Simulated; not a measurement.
All-electron atom: Tb2+ in [Xe] 4f9 (the NIST ground configuration). Calculated with a radial shooting solver on a logarithmic mesh with Libxc functionals: scalar-relativistic Kohn-Sham, exchange-only B88, spin-unpolarised, spherical densities, point nucleus.

Local quantities along the radius. ELF = 1/(1 + alpha^2) is the electron localisation function; alpha = (tau - tau_W)/tau_unif compares the Pauli kinetic energy density with that of the uniform gas. tau is taken from the large components.

```
   r/bohr * ELF (the largest magnitude, 0.999, reaches the edge; | marks zero)
 0.001413 |                                                      *
 0.001915 |                                                      *
 0.002595 |                                                      *
 0.003517 |                                                      *
 0.004767 |                                                      *
  0.00646 |                                                      *
 0.008755 |                                                     *
  0.01187 |                                                    *
  0.01608 |                                               *
  0.02179 |                               *
  0.02954 |                  *
  0.04003 |                       *
  0.05425 |                                     *
  0.07353 |                                       *
  0.09965 |                       *
   0.1351 |                    *
    0.183 |                                     *
   0.2481 |                                   *
   0.3362 |            *
   0.4556 |                               *
   0.6175 |                                     *
   0.8369 |                     *
    1.134 |                    *
    1.537 |                                 *
    2.083 |                         *
    2.823 |    *
    3.826 *
    5.186 *
    7.028 *
```

On this mesh the ELF has minima near r = 0.030, 0.12, 0.34, 0.97 bohr, which separate the shells, and maxima near 0.063 (0.74), 0.21 (0.74), 0.53 (0.72), 1.5 (0.61).

Cost: the calculation behind this needed 0.15 s of wall time on one thread of Arm Neoverse V2. The host was shared with other jobs, which can slow a run.
